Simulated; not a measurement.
Intended: CF3O3S (SMILES O=S(=O)([O-])C(F)(F)F), charge -1, singlet, at a GFN2-xTB geometry (a gas-phase anion, which may not be bound at this level), SVWN5/STO-3G.

Here is a job for the program.
Input:
```yaml
crystal:
  periodic: [false, false, false]
  atoms:
    - {symbol: O, position_ang: [1.43759940, -0.31893974, 1.17113549]}
    - {symbol: S, position_ang: [0.92357543, -0.03591358, -0.15049648]}
    - {symbol: O, position_ang: [1.20167442, 1.28840781, -0.66027026]}
    - {symbol: O, position_ang: [1.03510126, -1.11234754, -1.10960410]}
    - {symbol: C, position_ang: [-0.92892797, 0.03612172, 0.15136868]}
    - {symbol: F, position_ang: [-1.02907491, 0.32288105, 0.41594635]}
    - {symbol: F, position_ang: [-1.40924817, -1.11942013, 0.63811600]}
    - {symbol: F, position_ang: [-1.61673848, 0.29420318, -0.97256107]}
basis:
  gaussian:
    orbitals: STO-3G
hamiltonian:
  xc: {name: SVWN5}
total_charge: -1
```

It wrote (shortened):

```
Functional definition: SVWN5
626 factors; integrals over basis functions are off by at most 2.5e-5 eV
mean field evaluation 1: about -25256.8140 eV, gradient 7.8e1 eV
mean field evaluation 2: about -25237.6385 eV, gradient 1.0e2 eV
mean field evaluation 4: about -25275.0782 eV, gradient 2.9e1 eV
mean field evaluation 8: about -25277.5013 eV, gradient 8.9e-2 eV
mean field evaluation 16: about -25277.4105 eV, gradient 8.4e-5 eV
mean field -25277.41053664 eV, -928.9277035774 hartree, gradient 2.2e-5 eV, S^2 0.000000; 0 other end points of the search recorded, 0 dependent functions left out
reference -25277.41054489 eV, -928.9277038805 hartree; 37, 37 occupied and 7, 7 virtual orbitals, 626 factors
Total energy: -25277.41054489 eV, -928.9277038805 hartree
```

Why isn't this the intended calculation, and what should change?

Two atoms were placed far too close. The run ends without an error, but with the wrong result: -928.92770 Eh against -943.31989 Eh for the correct input (14.39 Eh). Mend: move them back to a bonding distance.
```diff
-    - {symbol: F, position_ang: [-1.02907491, 0.32288105, 0.41594635]}
+    - {symbol: F, position_ang: [-1.26275110, 0.99198614, 1.03329425]}
```
